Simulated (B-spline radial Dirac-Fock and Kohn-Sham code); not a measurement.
Scattering functions of In¹¹⁺

System: the In¹¹⁺ ion, configuration [Kr] 4d2.

The run's input, task.json:

```json
{"items": [{
  "Z": 49,
  "q": 11,
  "cfg": [[1, 0, 2], [2, 0, 2], [2, 1, 6], [3, 0, 2], [3, 1, 6], [3, 2, 10], [4, 0, 2], [4, 1, 6], [4, 2, 2]],
  "A": 115,
  "rrms": 4.6156,
  "do": ["scatter"],
  "s": [0.0, 0.06, 0.08, 0.1, 0.13, 0.16, 0.2, 0.25, 0.31, 0.38, 0.48, 0.6, 0.75, 0.93, 1.17, 1.46, 1.83, 2.28, 2.85, 3.57, 4.46, 5.57, 6.96],
  "pz": [0, 0.1, 0.15, 0.21, 0.31, 0.45, 0.66, 0.96, 1.4, 2.0, 3.0, 4.3, 6.3, 9.2, 13.0, 20.0, 29.0, 42.0, 61.0, 88.0, 130.0],
  "hv_scatter": [1000, 2000, 5000, 10000, 20000, 100000, 200000, 1000000]
}]}
```

Launch: `python xray_run.py task.json out`

Level of theory: relativistic Hartree-Fock (Dirac-Fock) wave functions, averaged over the configuration; an atomic code on a B-spline grid. f₀ is the Fourier transform of the spherical electron density, S the Waller-Hartree incoherent function, and s = sin θ/λ. The electron scattering factor follows from the Mott-Bethe formula f_e = 0.023934 Å⁻¹·(Z − f₀)/s².

```tsv
s (Å⁻¹)	f₀	S	f_e (Å)
0	38.000	0.000	–
0.06	37.718	0.274	75.004
0.08	37.502	0.481	42.997
0.1	37.229	0.742	28.174
0.13	36.716	1.223	17.397
0.16	36.090	1.795	12.070
0.2	35.105	2.667	8.314
0.25	33.680	3.873	5.867
0.31	31.785	5.392	4.288
0.38	29.473	7.150	3.237
0.48	26.279	9.515	2.360
0.6	22.962	12.077	1.731
0.75	19.752	14.846	1.244
0.93	16.900	17.540	0.888
1.17	13.878	20.361	0.614
1.46	10.806	23.154	0.429
1.83	7.966	26.039	0.293
2.28	6.098	28.676	0.198
2.85	4.991	31.020	0.130
3.57	4.018	33.011	0.084
4.46	2.938	34.575	0.055
5.57	2.003	35.685	0.036
6.96	1.428	36.429	0.024
```

f₀ starts at the number of electrons, 38, and has fallen to half at s ≈ 0.80 Å⁻¹. The sum of ⟨r²⟩ over the electrons is 10.70 bohr². For an ion f_e diverges as s goes to zero, because of the net charge.

Values without a named source are computed, but for edge energies of neutral atoms, which are taken from tables.
